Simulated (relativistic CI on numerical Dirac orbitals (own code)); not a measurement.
# Hyperfine structure of Th⁵¹⁺, mass number 229

Calculated at this level of theory: Dirac-Coulomb-Breit CI, separate exchange-only KLI orbitals for each configuration, model QED, unscaled Slater integrals (own radial code, finite nucleus).

Configuration list (outside the closed core [Ar] 3d10): 4s2.4p6.4d3, 4s2.4p6.4d2.4f, 4s2.4p5.4d4, 4s.4p6.4d4, 4s.4p6.4d3.4f, 4s2.4p6.4d2.5s, 4s2.4p6.4d.4f.5s, 4s2.4p6.4d2.5p, 4s2.4p6.4d2.5d, 4s2.4p5.4d3.5s, 4s2.4p6.4d.4f2, 4s2.4p6.4f3, 4s.4p6.4d.4f3, 4s2.4p6.4f2.5s, 4s2.4p6.4f2.5p, 4s2.4p6.4d.5s2, 4s2.4p6.4f.5s2, 4s.4p6.4d.4f.5s2, 4s2.4p6.5s2.5p. Double excitations out of closed p, d and f shells are left out; levels of such configurations are missing from the list, as are those of other unlisted configurations, and high levels can miss mixing partners. These lack a partner that the ground configuration has and come out too high: 4s2.4p6.4d2.5d, 4s2.4p5.4d3.5s.

Nuclear spin I = 5/2, μ = 0.46 μN, Q = 3.11 b (tables of Stone and Pyykkö). The electronic factors are computed for point nuclear moments, without core polarisation or the Bohr-Weisskopf and QED corrections.

```csv
Level,E (cm⁻¹),A (MHz),B (MHz)
4s2.4p6.4d3 4F_5/2,385754,6593,-73800
4s2.4p6.4d3 4P_1/2,432795,-5040,
4s2.4p6.4d3 2G_7/2,433326,7267,56800
4s2.4p6.4d3 4F_7/2,809353,5174,-25100
4s2.4p6.4d3 2P_1/2,861452,-2544,
4s2.4p6.4d3 2H_11/2,876654,6313,271000
```

Levels with J = 0, under 50 % of one LS term, or S terms without an open s electron are left out. Small factors come from cancelling terms and can be off by tens of per cent or more.

At this charge energies of transitions that change n are usually good to better than 1 %, and those within a shell (Δn = 0) to a few per cent.

Problem. Give the hyperfine levels of 4s2.4p6.4d3 4F_5/2 relative to its centre of gravity.

Solution. With K = F(F + 1) − I(I + 1) − J(J + 1), E = AK/2 + B[¾K(K + 1) − I(I + 1)J(J + 1)]/[2I(2I − 1)J(2J − 1)]: F = 0: -109400, F = 1: -85060, F = 2: -43080, F = 3: 3280, F = 4: 34080, F = 5: 22750 MHz.

LS names give the leading component of a level, which can be under half, so a name can repeat, a term be missing and a line seem to break the LS rules.

Run time: the calculation behind this took 2.5 s on one thread of AMD EPYC 7R43 (Zen 3). The host was shared, so the time is rough.
